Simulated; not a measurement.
Reactions of CH6AlNO, SMILES `[CH3][Al]([NH2])[OH]`.

Program: an electronic-structure code. Geometries: PBE0-D4/def2-TZVP. ΔE: electronic, gas phase. CBS: MP2 limit from def2 TZ/QZ plus the TZ coupled-cluster correction, frozen cores. This one scheme is used for every species, atoms too. Double bonds are as drawn, so ΔE can hold a change between cis and trans. Open shells (•) are unrestricted, without spin–orbit coupling. Spin–orbit coupling would lower the free atoms: a little for Al, C, O. For Br, Ga, Ti outer-core shells are correlated without core-valence functions, so the limit isn't a true one: a few kJ/mol of doubt a bond, and 10 to 20 or more in all where bonds break to atoms. Scalar relativity is left out up to krypton. One conformer a species, not always the lowest.

Order these by ΔE at CCSD(T)/CBS, lowest first. (Best estimate.)
A. `[CH3][Al]([NH2])[OH]` + H₂O → `[NH2][Al]([OH])[OH]` + CH₄
B. `[CH3][Al]([NH2])[OH]` + `C[SiH2][GaH2]` → `C[SiH2][Al]([CH3])[OH]` + `[NH2][GaH2]`
C. `[CH3][Al]([NH2])[OH]` + `C/C=C/C=O` → `[NH2][Al]([OH])[CH]=O` + `C/C=C/C`
D. `[CH3][Al]([NH2])[OH]` → `C[O][AlH][NH2]`
E. `[CH3][Al]([NH2])[OH]` + `O[SiH](O)S[SiH2]Cl` → `[NH2][Al]([OH])[SiH2]Cl` + `CS[SiH](O)O`
F. `[CH3][Al]([NH2])[OH]` + HBr → `[CH3][Al]([NH2])[Br]` + H₂O
G. `[CH3][Al]([NH2])[OH]` + `[NH2][Ti]([OH])([F])[F]` → `[CH3][Al]([NH2])[NH2]` + `[OH][Ti]([OH])([F])[F]`
H. `[CH3][Al]([NH2])[OH]` → Al• + C• + 6 H• + N• + O•

A (-134.7 kJ/mol), F (-39.2 kJ/mol), G (-0.5 kJ/mol), B (+47.9 kJ/mol), C (+66.9 kJ/mol), D (+107.4 kJ/mol), E (+120.2 kJ/mol), H (+3682.5 kJ/mol).

Largest T1 diagnostic: 0.024, for `[NH2][Ti]([OH])([F])[F]`.

Wall times of runs on species here (2 to 14 atoms): PBE0-D4/def2-TZVP relaxation (19 runs), 0.8 s to 2.5 min each on 2 to 4 threads, plus one NVIDIA H100 GPU for 2 of the runs; PBE0-D4/def2-TZVP vibrational analysis (16 runs), 0.8 s to 4.7 min each on 2 to 4 threads, plus one NVIDIA H100 GPU for 2 of the runs. They ran on various AMD EPYC, Arm Neoverse and Intel Xeon processors (where recorded). Some hosts and some GPUs were shared with other jobs. The program was a development build.
